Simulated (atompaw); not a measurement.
## Nb: PAW (atompaw) pseudisation with PBE, scalar-relativistic reference atom.

atompaw 4.2.0.5 input, output lines left out:

```
Nb 41
GGA-PBE scalarrelativistic loggrid 1500 logderivrange -3 5 201
5 5 4 0 0 0
5 0 0
5 1 0
4 2 3
0 0 0
c
c
c
c
v
c
c
c
v
c
v
2
3.00 2.65 2.45 2.80
y
-0.85
n
y
2.85
n
y
-0.6
n
custom polynom2 7 10 vanderbiltortho sinc
bessel
3.00
3.00
3.00
3.00
1.55
3.00
```

All-electron outer shells of the reference configuration (PBE, scalar-relativistic, ld1.x):

```json
{"shell": "4p", "level (eV)": "-51.87", "outermost node (bohr)": "0.54", "outermost maximum (bohr)": "1.12"}
{"shell": "4d", "level (eV)": "-19.10", "outermost node (bohr)": "0.55", "outermost maximum (bohr)": "1.44"}
{"shell": "5s", "level (eV)": "-16.92", "outermost node (bohr)": "1.38", "outermost maximum (bohr)": "2.72"}
{"shell": "5p", "level (eV)": "-12.22", "outermost node (bohr)": "1.57", "outermost maximum (bohr)": "3.28"}
```

Calculated quality:

```json
{
  "Cutoffs needed": "25 Ry and 140 Ry (the cutoffs (Ry, on a coarse ladder) from which the occupation-weighted sum of valence levels, in a spherical-Bessel basis at the reference potential, stays within 10 and 1 mRy of its value at 400 Ry)",
  "Ghost test": "no extra level below or beside the all-electron valence levels (s, p, d, f tested) (spherical-Bessel basis up to 400 Ry, 20 bohr box)",
  "Lowest eigenvalue of the overlap operator": "0.30 (d channel)",
  "Overlap eigenvalues printed by atompaw (projector basis)": "0.267, 0.396, 2.2, 19.2, 463, 1.66e+03",
  "Share of each valence orbital outside the PAW sphere": "5s 48 %, 5p 69 %, 4d 9 %"
}
```

Generation and tests took about 2.4 s on one core of a shared server CPU.
